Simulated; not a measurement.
Results at the PBE0-D4/def2-TZVP geometry: zero-point energy (PBE0-D4/def2-TZVP) 21.9 kJ/mol; LUMO energy (ωB97M-V/def2-TZVPP) 0.11 eV; HOMO–LUMO gap (ωB97M-V/def2-TZVPP) 12.24 eV.

Q: Which molecule gave them?
A. `[F][Ge]([F])([SH])[SH]`
B. `[F][Ge]([F])([F])[Br]`
C. `C=C[CH2][GeH]([F])[F]`
D. `[Cl][GeH]([Cl])[Br]`

A: B. The others give `[Cl][GeH]([Cl])[Br]`: 31.2, 0.34, 11.50; `C=C[CH2][GeH]([F])[F]`: 218.6, 1.57, 11.46; `[F][Ge]([F])([SH])[SH]`: 62.8, 0.76, 11.41.

Wall-clock times of runs on species here: PBE0-D4/def2-TZVP vibrational analysis (4 runs), 55 s to 2.4 min each. They ran on 3 to 4 threads of Arm Neoverse V1 (where recorded), plus one NVIDIA H100 GPU for one of the runs. Some shared hosts and GPUs; development build.
